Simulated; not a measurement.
Reactions of AlBFH₃O, SMILES `O[BH][AlH][F]`.

Calculated with an electronic-structure code (gas phase, PBE0-D4/def2-TZVP geometries, no zero-point term in ΔE). CCSD(T)/CBS adds triple-zeta CCSD(T) − MP2 to the extrapolated MP2 energy (def2 sets, frozen cores). This one scheme is used for every species. For Br, Se outer-core shells are correlated without core-valence functions, which leaves a few kJ/mol of doubt a bond. Scalar relativity is left out up to krypton. One conformer a species, not always the lowest.

Problem. Order these by ΔE at CCSD(T)/CBS, lowest first. (Estimate.)
A. `O[BH][AlH][F]` + `N=C=O` → `O=C=[N][AlH][F]` + `BO`
B. `O[BH][AlH][F]` + H–F → `[F][AlH][F]` + `BO`
C. `O[BH][AlH][F]` + `C[SeH]` → `C[Se][AlH][F]` + `BO`
D. `O[BH][AlH][F]` + `C=O` → `O=[CH][AlH][F]` + `BO`
E. `O[BH][AlH][F]` + HCl → `OBCl` + `[F][AlH2]`
F. `O[BH][AlH][F]` + `CCBr` → `OBCCBr` + `[F][AlH2]`
G. `O[BH][AlH][F]` + `C=CF` → `C=C(F)BO` + `[F][AlH2]`
H. `O[BH][AlH][F]` + `B[SiH2]N[SiH3]` → `[F][AlH][NH][SiH3]` + `B[SiH2]BO`

Solution. B (-2.34 eV), A (-1.93 eV), C (-1.64 eV), E (-1.40 eV), H (-0.82 eV), G (-0.71 eV), F (-0.44 eV), D (-0.19 eV).

Largest T1 diagnostic: 0.018, for `N=C=O`.

Wall-clock times of runs on species here (2 to 12 atoms): PBE0-D4/def2-TZVP relaxation (20 runs), 0.65 s to 2 min each; PBE0-D4/def2-TZVP vibrational analysis (19 runs), 1.2 s to 2.2 min each. They ran on 2 to 4 threads of various AMD EPYC, Arm Neoverse and Intel Xeon processors (where recorded). Some hosts were shared, and the program was a development build.
